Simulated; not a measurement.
Ionisation of the neptunium ion Np+, [Rn] 5f4 6d1 7s1, to [Rn] 5f5 as the strength of local exchange is varied. Method: scalar-relativistic Kohn-Sham, Slater X-alpha exchange (alpha = 2/3 is LDA exchange), no correlation, spin-polarised, spherical densities, finite nucleus; open shells are filled with parallel spins first (spin-orbit coupling, left out, can overturn this in heavy ions); Fermi nuclear charge, rms radius 5.7436 fm; computed with a radial shooting solver on a logarithmic mesh with Libxc functionals.

| alpha | E(Np+) (hartree) | exchange (hartree) | IE (eV) | -e of the level emptied (eV) | <r> of it (bohr) |
|---|---|---|---|---|---|
| 0.618 | -28690.5324 | -423.0357 | 10.237 | 7.455 (6d) | 2.994 |
| 0.64 | -28705.7188 | -438.3332 | 10.154 | 7.651 (6d) | 2.969 |
| 0.667 | -28724.3678 | -457.1297 | 10.046 | 7.897 (6d) | 2.939 |
| 0.709 | -28753.4022 | -486.4172 | 9.868 | 8.287 (6d) | 2.895 |
| 0.974 | -28937.2876 | -672.5669 | 8.483 | 10.991 (6d) | 2.652 |
| 0.984 | -28944.2501 | -679.6373 | 8.423 | 11.100 (6d) | 2.644 |
| 1.035 | -28979.7848 | -715.7481 | 8.107 | 11.669 (6d) | 2.604 |
| 1.042 | -28984.6655 | -720.7113 | 8.063 | 11.748 (6d) | 2.599 |

NIST Atomic Spectra Database: 11.5 +/- 0.4 eV (semi-empirical). The central value is not met in this range of alpha. Open shells are spherical and high-spin; term and fine-structure splittings are not resolved. Spin-orbit splitting is averaged out at the scalar-relativistic level.

Timing: 16 timed runs behind this took 0.38 to 0.46 s of wall time each (median 0.42 s), on one thread (processor not recorded).
